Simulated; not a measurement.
The gradient vanishes at this geometry of H7Si3 (charge +1), reached from a start meant as [H7Si3]+.

```xyz
10

Si     1.1755     0.7533     0.0541
Si    -0.6490     0.2875    -1.3287
Si    -0.8220    -0.9097     0.6699
H      2.4681     0.0427    -0.1363
H      1.1825     1.9696     0.9099
H     -1.6181     1.4038    -1.4572
H     -0.3202    -0.5455    -2.5120
H     -1.6603    -0.3971     1.7863
H      0.6229    -0.2769     1.2724
H     -0.3790    -2.3276     0.7416
```
Charge +1, spin multiplicity 1.

Task: Minimum or saddle, according to PBE/def2-TZVP, restricted as run?

Result: Minimum. Harmonic wavenumbers (cm⁻¹): 208, 280, 290, 347, 377, 437, 462, 535, 561, 582, 627, 675 (the lowest ones).
